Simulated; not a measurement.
# Energy profile

The step: CH₆OSSi ([CH3][O][SiH2][SH]) → SiH₂S ([SiH2][S]) + CH₄O ([CH3][OH]) (still joined by a long Si–O bond); bonds formed: O2–H5; bonds broken: S4–H5; bonds weakened to dative contacts: Si1–O2 (atoms numbered as in the saddle structure below).

Si1  (-1.259, 0.574, 0.415)
O2  (0.479, 0.143, 0.469)
C3  (1.054, -0.882, -0.348)
S4  (-0.758, 2.437, -0.233)
H5  (0.512, 1.248, 0.057)
H6  (-1.852, -0.433, -0.506)
H7  (-1.782, 0.334, 1.781)
H8  (2.136, -0.827, -0.244)
H9  (0.769, -0.743, -1.394)
H10  (0.702, -1.851, 0.004)
(Å)

Electronic energies by CCSD(T) at an estimated basis limit (MP2 extrapolated from triple and quadruple zeta, plus CCSD(T) − MP2 in triple zeta), on PBE0-D4/def2-TZVP structures; CH6OSSi, singlet; no counterpoise correction. Basis: def2-TZVPP and def2-QZVPP; cores frozen in the correlated methods. Extrapolation: Hartree–Fock as exp(−7.88 √X), correlation as X^−2.97.

Give the profile in kJ/mol, counted from the start structure. (Judge from chemistry; the value comes from the calculation.)

Computed:
```
                                                                                                                          point  kJ/mol
                                                                                                                start structure     0.0
                                                                                                                         saddle   150.2
                                                                                                                  end structure   123.8
separated: SiH2S (linked as [SiH2][S]; Si1, S4, H6, H7; singlet) + CH4O (linked as [CH3][OH]; O2, C3, H5, H8, H9, H10; singlet)   217.2
```

T1 diagnostic: at most 0.018.

For scale, one of the runs: CCSD(T)/def2-TZVPP, 230 basis functions (an equivalent command: `dft run in.yaml --threads 4`). Hardware: 4 CPU threads, shared host. Wall time 84 s; peak host memory 3.8 GiB.
